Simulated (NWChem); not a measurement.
# AlH5S; SMILES of its parts S.[AlH3]

```xyz
7

Al     0.0273    -1.3916     0.0123
H      1.5402    -1.6246     0.4631
H     -1.1402    -1.4963     1.0951
H     -0.3453    -1.5739    -1.5308
S      0.1600     1.2099     0.0480
H      0.9222     1.4140    -1.0470
H     -0.9887     1.5047    -0.5964
```
Atoms are numbered in this order, from 1.

Coordinates come from a B3LYP/6-31G* (spherical d) optimisation.

 Unshifted, non-relativistic core excitations; the lowest 4 roots alone, so stronger bands may lie above.

List the first Al K-edge excitations from BHandHLYP/def2-TZVP, restricted-window TDA (NWChem).


| state | energy (eV) | dipole oscillator strength | leading excitation (squared amplitude) |
|---|---|---|---|
| S1 | 1545.0 | 0.0082 | 1s of atom 1 or its equivalents → LUMO (0.45) |
| S2 | 1547.1 | 0.0002 | 1s of atom 1 or its equivalents → LUMO+5 (0.53) |
| S3 | 1547.1 | 0.0000 | 1s of atom 1 or its equivalents → LUMO+1 (0.97) |
| S4 | 1547.8 | 0.0019 | 1s of atom 1 or its equivalents → LUMO+4 (0.61) |
